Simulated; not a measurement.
Consider the ligand exchange at the Si–O bond: `BO[SiH2]C` + `CCO` → `CCO[SiH2]C` + `BO`.

Computed with an electronic-structure code on PBE0-D4/def2-TZVP structures; ΔE is electronic, products minus reactants. CBS: MP2 limit from def2 TZ/QZ plus the TZ coupled-cluster correction, frozen cores. This one scheme is used for every species. DFT in def2-TZVPP. B3LYP here is the variant with VWN-RPA as its local correlation; programs differ in this. Each species was taken in one conformer, which may not be the lowest.

```tsv
level	ΔE (kcal/mol)	difference from CCSD(T)/CBS
PBE-D4	-1.8	-0.6
r2SCAN-D4	-1.5	-0.3
PBE0-D4	-1.5	-0.3
B3LYP-D4	-1.5	-0.3
ωB97X-V	-1.4	-0.2
ωB97M-V	-1.5	-0.3
B2PLYP	-1.0	0.2
PBE	-1.2	0.0
r2SCAN	-1.3	-0.1
PBE0	-0.9	0.3
B3LYP	-0.6	0.6
HF/def2-TZVPP	0.3	1.5
MP2/def2-TZVPP	-1.6	-0.4
SCS-MP2/def2-TZVPP	-1.3	-0.1
CCSD/def2-TZVPP	-1.1	0.1
CCSD(T)/def2-TZVPP	-1.4	-0.2
HF/def2-QZVPP	0.4	1.6
MP2/def2-QZVPP	-1.4	-0.2
SCS-MP2/def2-QZVPP	-1.1	0.1
HF/CBS(def2)	0.4	1.6
MP2/CBS(def2)	-1.4	-0.2
CCSD/CBS(def2)	-0.9	0.3
CCSD(T)/CBS	-1.2	0
```

Largest T1 diagnostic among the species: 0.014.

In def2-TZVPP, CCSD(T) changes the Hartree–Fock value by −1.7 kcal/mol (the triples alone add −0.3 kcal/mol) and MP2 changes it by −1.9 kcal/mol. The D4 term adds −0.9 kcal/mol with B3LYP and −0.5 kcal/mol with PBE0; it sums over pairs of atoms, weighted by their polarisabilities, and B3LYP, whose exchange is more repulsive, gets the larger term.

CCSD(T)/CBS has its own doubt, a few kJ/mol and more with outer-core shells, so smaller differences from it don't rank the levels.

Wall times of runs on species here (5 to 15 atoms): PBE-D4/def2-TZVPP single point (4 runs), 0.75 to 7 s each on 2 threads, plus one NVIDIA H100 GPU for one of the runs; PBE0-D4/def2-TZVP vibrational analysis (3 runs), 13 to 63 s each on 2 threads. They ran on AMD EPYC 7R13 or AMD EPYC 9R45 (where recorded). Some hosts and some GPUs were shared with other jobs. The program was a development build.
